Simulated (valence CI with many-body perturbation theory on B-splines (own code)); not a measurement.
# Ds7+: electric-dipole lines

Method: relativistic CI+MBPT: three valence electrons over a frozen Dirac-Fock core [Rn] 5f14, a basis of 9 s, 9 p, 10 d, 8 f, 5 g, 3 h, 1 i functions for each j, with the one-electron correlation potential Σ1, the two-electron term Σ2, the three-electron term Σ3, Breit, model QED; selected CI, second order for the rest, scaled by the run's own slope (own B-spline code, finite nucleus).

No measured spectrum was set against this ion. As an estimate, terms of the open shell hold to 2 to 4 % of their energy, and close levels can change places; different configurations can be misplaced against each other by 1,000 to 8,000 cm⁻¹. Core correlation moves these levels by up to 17000 cm⁻¹, and in measured spectra 5 to 20 % of such shifts remained as error; rates that hang on mixing are uncertain with them. The list stops below the first excitations out of the core. The start configuration was taken from a lighter ion of the sequence.

Lines 51 to 100 of 229 in falling wavelength, among levels below 278080 cm⁻¹, chosen from the strongest by gf and those to the six lowest levels. Wavelengths and rates use the calculated energies, so an error of 2000 cm⁻¹ moves a line at 982.9 Å by 2 % and its rate by three times that or more. Electric multipoles are in the length gauge, E1 and E2 with the static RPA response of the core. Weak lines are less certain than strong ones. Lines between different terms over intervals too small for the method are left out, as are lines whose strength nearly cancels. The highest levels of a list are the least certain.

Levels are named by their leading jj configuration (3d3/2^4 stands for four electrons in 3d with j = 3/2), which in mixed levels can hold well under half, so a name can repeat and another be missing. Letters in brackets count levels of one name in rising energy.

```tsv
λ vac (Å)	Upper	Lower	A (s⁻¹)	S (a.u.) with core polarisation	S without
982.9	(6d3/2 6d5/2 7p1/2) J=3/2 [b]	(6d3/2 6d5/2 7s) J=3/2 [a]	5.66e+08	1.06e+00	1.51e+00
969.5	(6d3/2^2 7p3/2) J=5/2	(6d5/2^2 7s) J=5/2	3.86e+07	1.04e-01	1.46e-01
963.0	(6d3/2 6d5/2 7p1/2) J=7/2 [a]	(6d5/2^3) J=5/2	2.73e+07	9.61e-02	1.35e-01
954.6	(6d3/2 6d5/2 7p1/2) J=7/2 [b]	(6d3/2 6d5/2 7s) J=5/2 [a]	3.67e+07	1.26e-01	1.78e-01
946.1	(6d3/2 6d5/2 7p1/2) J=3/2 [b]	(6d3/2 6d5/2 7s) J=5/2 [a]	2.04e+08	3.42e-01	4.87e-01
940.7	(6d3/2 6d5/2 7p1/2) J=9/2	(6d3/2 6d5/2 7s) J=7/2 [a]	9.99e+07	4.10e-01	5.81e-01
933.3	(6d3/2 6d5/2 7p1/2) J=5/2 [b]	(6d3/2 6d5/2 7s) J=7/2 [a]	2.80e+08	6.74e-01	9.50e-01
914.1	(6d3/2^2 7p1/2) J=5/2	(6d3/2 6d5/2^2) J=5/2 [b]	8.93e+07	2.02e-01	2.86e-01
909.6	(6d3/2 6d5/2 7p1/2) J=3/2 [a]	(6d3/2^2 7s) J=1/2	4.61e+07	6.85e-02	9.80e-02
900.1	(6d3/2 6d5/2 7p1/2) J=3/2 [a]	(6d5/2^3) J=5/2	6.18e+07	8.90e-02	1.25e-01
882.6	(6d5/2^2 7p1/2) J=7/2	(6d3/2 6d5/2 7s) J=7/2 [b]	8.30e+07	2.25e-01	3.21e-01
864.2	(6d5/2^2 7p1/2) J=9/2	(6d3/2 6d5/2 7s) J=7/2 [b]	6.46e+07	2.06e-01	2.91e-01
856.4	(6d3/2 7s 7p1/2) J=3/2	(6d5/2^2 7s) J=5/2	4.31e+07	5.34e-02	7.53e-02
851.9	(6d3/2 6d5/2 7p1/2) J=7/2 [a]	(6d3/2^2 7s) J=5/2	2.57e+08	6.26e-01	8.89e-01
845.4	(6d3/2 6d5/2 7p1/2) J=5/2 [a]	(6d3/2^2 7s) J=5/2	9.94e+07	1.78e-01	2.52e-01
845.1	(6d3/2^2 7p1/2) J=5/2	(6d3/2 6d5/2^2) J=3/2 [a]	3.84e+07	6.87e-02	9.69e-02
843.4	(6d5/2^2 7p1/2) J=3/2	(6d3/2 6d5/2 7s) J=3/2 [b]	4.09e+07	4.85e-02	6.84e-02
843.0	(6d3/2^2 7p1/2) J=3/2	(6d3/2 6d5/2^2) J=5/2 [b]	1.64e+08	1.94e-01	2.75e-01
842.9	(6d3/2 6d5/2 7p1/2) J=3/2 [b]	(6d3/2^2 7s) J=1/2	1.12e+08	1.33e-01	1.88e-01
836.7	(6d5/2^2 7p1/2) J=5/2	(6d3/2 6d5/2 7s) J=3/2 [b]	1.99e+08	3.45e-01	4.89e-01
834.7	(6d3/2 6d5/2 7p1/2) J=3/2 [b]	(6d5/2^3) J=5/2	4.56e+07	5.24e-02	7.25e-02
824.4	(6d5/2^2 7p1/2) J=7/2	(6d3/2 6d5/2 7s) J=9/2	9.15e+07	2.02e-01	2.90e-01
808.8	(6d5/2^2 7p1/2) J=3/2	(6d3/2 6d5/2 7s) J=5/2 [b]	1.27e+08	1.33e-01	1.89e-01
808.3	(6d5/2^2 7p1/2) J=9/2	(6d3/2 6d5/2 7s) J=9/2	6.87e+07	1.79e-01	2.54e-01
802.7	(6d5/2^2 7p1/2) J=5/2	(6d3/2 6d5/2 7s) J=5/2 [b]	1.33e+08	2.04e-01	2.86e-01
786.6	(6d3/2^2 7p3/2) J=1/2	(6d3/2 6d5/2 7s) J=3/2 [b]	8.90e+07	4.28e-02	5.71e-02
773.9	(6d3/2 6d5/2 7p1/2) J=5/2 [b]	(6d3/2^2 7s) J=5/2	2.70e+07	3.70e-02	5.13e-02
766.1	(6d3/2^2 7p3/2) J=3/2	(6d3/2 6d5/2 7s) J=5/2 [b]	5.92e+07	5.26e-02	7.14e-02
758.7	(6d3/2^2 7p3/2) J=5/2	(6d3/2 6d5/2 7s) J=5/2 [b]	1.03e+08	1.33e-01	1.74e-01
751.9	(6d3/2^2 7p3/2) J=7/2	(6d3/2 6d5/2 7s) J=5/2 [b]	6.43e+07	1.08e-01	1.36e-01
751.9	(6d5/2^2 7p1/2) J=1/2	(6d3/2 6d5/2 7s) J=1/2	1.39e+08	5.83e-02	8.15e-02
751.5	(6d5/2^2 7p1/2) J=7/2	(6d3/2 6d5/2 7s) J=7/2 [a]	4.80e+07	8.04e-02	1.13e-01
740.2	(6d3/2 6d5/2 7p1/2) J=9/2	(6d5/2^3) J=9/2	4.57e+07	9.15e-02	1.29e-01
738.4	(6d3/2 6d5/2 7p1/2) J=5/2 [b]	(6d3/2^2 7s) J=3/2	6.63e+07	7.90e-02	1.11e-01
738.1	(6d5/2^2 7p1/2) J=9/2	(6d3/2 6d5/2 7s) J=7/2 [a]	1.36e+08	2.70e-01	3.80e-01
720.6	(6d3/2 6d5/2 7p1/2) J=7/2 [a]	(6d3/2 6d5/2^2) J=7/2 [b]	3.63e+07	5.37e-02	7.71e-02
718.7	(6d3/2 6d5/2 7p1/2) J=7/2 [b]	(6d5/2^3) J=9/2	2.43e+07	3.56e-02	5.11e-02
718.7	(6d3/2^2 7p3/2) J=3/2	(6d3/2 6d5/2 7s) J=5/2 [a]	5.53e+07	4.05e-02	5.43e-02
714.6	(6d3/2^2 7p1/2) J=1/2	(6d3/2 6d5/2^2) J=1/2	1.17e+08	4.21e-02	6.03e-02
706.2	(6d3/2^2 7p3/2) J=7/2	(6d3/2 6d5/2 7s) J=5/2 [a]	2.28e+08	3.16e-01	4.11e-01
687.7	(6d3/2 7s 7p1/2) J=3/2	(6d3/2 6d5/2 7s) J=5/2 [b]	6.07e+07	3.90e-02	5.06e-02
679.4	(6d3/2^2 7p3/2) J=7/2	(6d3/2 6d5/2 7s) J=7/2 [a]	7.78e+07	9.64e-02	1.32e-01
678.9	(6d5/2^2 7p1/2) J=5/2	(6d5/2^3) J=5/2	5.35e+07	4.96e-02	7.33e-02
675.0	(6d3/2^2 7p1/2) J=5/2	(6d3/2^2 6d5/2) J=7/2	1.16e+07	1.05e-02	1.45e-02
667.7	(6d3/2 6d5/2 7p1/2) J=9/2	(6d3/2 6d5/2^2) J=7/2 [b]	8.44e+07	1.24e-01	1.76e-01
662.7	(6d3/2^2 7p1/2) J=5/2	(6d3/2^2 6d5/2) J=3/2	3.35e+07	2.88e-02	4.10e-02
658.8	(6d3/2 6d5/2 7p1/2) J=3/2 [a]	(6d3/2 6d5/2^2) J=5/2 [a]	6.77e+07	3.82e-02	5.43e-02
657.6	(6d3/2^2 7p3/2) J=3/2	(6d3/2^2 7s) J=1/2	2.80e+08	1.57e-01	2.16e-01
650.2	(6d3/2 6d5/2 7p1/2) J=7/2 [b]	(6d3/2 6d5/2^2) J=7/2 [b]	4.73e+07	5.13e-02	6.99e-02
647.8	(6d5/2^2 7p1/2) J=5/2	(6d5/2^3) J=3/2	7.79e+07	6.27e-02	8.77e-02
```

The run behind this took 3 min (wall time) on one thread of Intel Xeon at 2.3 GHz. The host was shared with other jobs.
